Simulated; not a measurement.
PBE against PBE0 for [AuCl]+. Each level is taken at its own relaxed geometries (where no basis is named, def2-TZVP with def2 ECPs; DFT functionals carry a dispersion term only where D3 is named).

The structure compared is the lowest at PBE0 among those that both levels reach and that pass the checks made (modes over 15 cm⁻¹, clear bonding, no singlet with degenerate open orbitals and, where defined, T1 under 0.022 for singlets or 0.03 for open shells and <S²> within 0.1 of the pure value). Its geometry at PBE0:

```xyz
2

Au    -0.6609    -0.5995    -0.6548
Cl     0.6609     0.5995     0.6548
```
Charge +1, spin multiplicity 2.

```json
[
 {"quantity": "quartet above doublet (kcal/mol)", "PBE": "[?]", "r2SCAN": "-", "B3LYP (VWN5)": "-", "PBE0": "62.0"},
 {"quantity": "mean Cl–Au bond of the doublet (Å)", "PBE": "[?]", "r2SCAN": "2.194", "B3LYP (VWN5)": "2.245", "PBE0": "2.214"},
 {"quantity": "highest mode of the doublet (cm⁻¹)", "PBE": "[?]", "r2SCAN": "357", "B3LYP (VWN5)": "314", "PBE0": "330"}
]
```

Task: Estimate the withheld PBE values from the levels shown.

Result: 
- quartet above doublet (kcal/mol), PBE: 60.4
- mean Cl–Au bond of the doublet (Å), PBE: 2.209
- highest mode of the doublet (cm⁻¹), PBE: 349

PBE − PBE0: quartet above doublet (kcal/mol) -1.6; mean Cl–Au bond of the doublet (Å) -0.005; highest mode of the doublet (cm⁻¹) +19.

A dash: that level gave no like point that passes the checks.

Energy differences are electronic, without zero-point terms. Open shells are unrestricted. The multiplicity alone is fixed; the levels may sit in different spatial states. CCSD(T) was run as well, but none of its ends passes the checks.

PBE0 is itself an approximate functional, so these are differences between two approximations. Differences are taken before rounding.
Like structures have the same bonds, angles within 12° and torsions within 30°; open shells and d-metal species must also agree within 0.045 Å and 12 % in the top mode, and such a diatomic may not be both longer by over 0.015 Å and stiffer by over 3 % at one level, to screen out the grossest mismatches of electronic state.
Spin–orbit coupling is left out, which matters for heavy atoms.
Bonds are judged by distance (1.2 times the sum of covalent radii, 1.32 for bridging hydrogen, 1.5 where pieces are held stiffly; atoms across a flat four-ring of two O, N, S or halogen bridges, and doubly bridged s-block atoms, are not joined).
